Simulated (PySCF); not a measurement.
C6H8F4.
Structure used (PBE0-D3(BJ)/def2-SVP), in Å, numbered top down from 1:
```
atom  x, y, z in Å
F1    -3.4906   -0.6091    0.6685
C2    -3.2356    0.1948   -0.4091
C3    -1.7817    0.2410   -0.7360
C4    -0.8396   -0.4386   -0.0811
C5     0.6202   -0.3918   -0.3967
C6     1.4430    0.1306    0.7773
C7     2.9199    0.1726    0.4919
F8     3.2009    0.9655   -0.5499
F9     3.6043    0.6367    1.5425
F10    3.4040   -1.0422    0.2031
H11   -3.8127   -0.1814   -1.2748
H12   -3.6106    1.2115   -0.1869
H13   -1.5110    0.8862   -1.5814
H14   -1.1502   -1.0710    0.7591
H15    0.8002    0.2396   -1.2807
H16    0.9787   -1.4045   -0.6503
H17    1.1324    1.1508    1.0488
H18    1.3028   -0.4985    1.6700
```

The calculation used TDDFT B3LYP/def2-SVPD, vertical, gas phase, core orbitals frozen in the response (PySCF 2.14.0, density-fitted response routines).

```
state  E (eV)  λ (nm)       f  |μ| (D)  main configurations (H = HOMO, L = LUMO)
   S1    6.80   182.4  0.0069     0.52                               H→L+1 (94%)
   S2    7.13   173.8   0.237     2.96                    H→L+2 (52%), H→L (38%)
   S3    7.18   172.7   0.295     3.29        H→L (55%), H→L+2 (29%), H→L+3 (9%)
   S4    7.42   167.1  0.0034     0.35                  H→L+3 (85%), H→L+2 (12%)
   S5    7.75   159.9  0.0019     0.25                               H→L+4 (94%)
   S6    8.06   153.8   0.010     0.57                  H→L+5 (63%), H→L+6 (27%)
   S7    8.09   153.3  0.0018     0.24                               H-1→L (87%)
   S8    8.28   149.8   0.018     0.75                  H→L+6 (63%), H→L+5 (30%)
   S9    8.38   147.9  0.0006     0.14                               H-2→L (87%)
  S10    8.66   143.2   0.019     0.75                               H→L+7 (90%)
```

Triplets, Tamm–Dancoff:

```tsv
state	E (eV)	λ (nm)	main configurations (H = HOMO, L = LUMO)
T1	4.41	281.0	H→L (96%)
T2	6.70	185.1	H→L+1 (92%)
T3	7.06	175.7	H→L+2 (75%), H→L+3 (17%)
T4	7.34	168.9	H→L+3 (79%), H→L+2 (15%)
```

The lowest singlet comes at 182 nm (656 kJ/mol) in the vacuum ultraviolet; it is weak; its leading configuration is HOMO→LUMO+1 (94%). The most intense listed level is S3 at 7.18 eV (173 nm, f = 0.295), 0.38 eV above S1. Löwdin shares by element: HOMO carbon 82% or more (atoms not listed hold the other 18%); LUMO carbon 77% or more (atoms not listed hold the other 23%). The listed states span 1.86 eV. Weighted by f, the mean energy of these states is 7.26 eV. The oscillator strengths of these states sum to 0.593; summed over the whole spectrum of an exact calculation they would give the number of electrons, 80 (Thomas–Reiche–Kuhn). The vertical ionisation energy (ΔSCF) is 9.69 eV, 1.04 eV above S10. The window holds the lowest 10 singlets.

One conformer stands for the species.

The TDDFT B3LYP/def2-SVPD run behind this (18 atoms in its input) took 4.2 min (wall time) on one thread of Arm Neoverse N1, with a peak memory of 1.1 GiB. The host was shared with other jobs.
